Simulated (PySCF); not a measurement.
Input for PySCF:
```python
from pyscf import gto, scf, dft

mol = gto.Mole()
mol.atom = '''
    S    -0.00426082    0.01335767    1.14805323
    C     0.01929047    1.29020021   -0.06753540
    C    -0.01728820   -1.19482996   -0.08588622
    C     0.01570540    0.73094110   -1.26843948
    C    -0.00465609   -0.66848623   -1.33994694
    H     0.03310944    2.31060780    0.24930890
    H    -0.03364272   -2.22856990    0.19962805
    H    -0.00960313   -1.24271139   -2.24694036
'''
mol.basis = '6-311g**'
mol.spin = 1
mol.verbose = 4
mol.build()

mf = dft.UKS(mol)
mf.xc = 'wb97x'
mf = mf.density_fit(auxbasis='def2-universal-jkfit')
mf.kernel()
```

### Question
What does this run give for the total energy, number of basis functions, dipole moment, nuclear repulsion energy?

### Answer

```
Quantity                          Value
-------------------------  ------------
total energy               -552.3055 Eh
number of basis functions           116
dipole moment                    0.57 D
nuclear repulsion energy    193.3419 Eh
```

These values belong to the state on which the SCF converged, which isn't shown to be the lowest.

### Question
Roughly what does it cost on one core?

### Answer
very roughly 16 core-seconds.
